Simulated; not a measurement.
The numbers below are computed, except where a source is named.
Kinetic energies: the exact non-interacting value of the Kohn-Sham orbitals and orbital-free approximations, as 100 (|E| - |E exact|)/|E exact|, negative where the magnitude is too small. Species: Mn+ [Ar] 3d5 4s1; Bi [Hg] 6p3; O4+ [He] 2s2; Mn15+ [Ne]; Sn2+ [Kr] 4d10 5s2. Level of theory: non-relativistic Kohn-Sham, PBE, spin-polarised, spherical densities, point nucleus (a radial shooting solver on a logarithmic mesh with Libxc functionals). Every spin shell is full or empty, so the densities are truly spherical. Functionals are evaluated on that one density, not self-consistently.

functional           Mn+       Bi      O4+    Mn15+     Sn2+
exact (hartree)  1149.59  20094.7  68.2089  1046.11  6021.76
Thomas-Fermi       -6.61    -4.55   -10.68    -6.54    -5.29
TF + vW/5          +3.94    +2.44    +7.19    +5.21    +3.03
APBEK              +0.10    +0.05    -0.69    +0.71    +0.13
Perdew 92          -0.74    -0.66    -0.73    0.00    -0.66
Thakkar            -0.38    -0.78    -0.53    +0.34    -0.56
Pearson            -1.32    -0.82    -4.82    -1.02    -0.91
LKT               +25.48   +15.70   +50.60   +30.22   +19.20
PG1               +20.32   +12.23   +43.38   +24.70   +15.09
DePristo-Kress     -0.07    -0.19    -2.04    +0.66    -0.09

Cost: 5 timed runs behind this needed 0.07 to 0.31 s of wall time each (median 0.15 s), on one thread (processor not recorded).
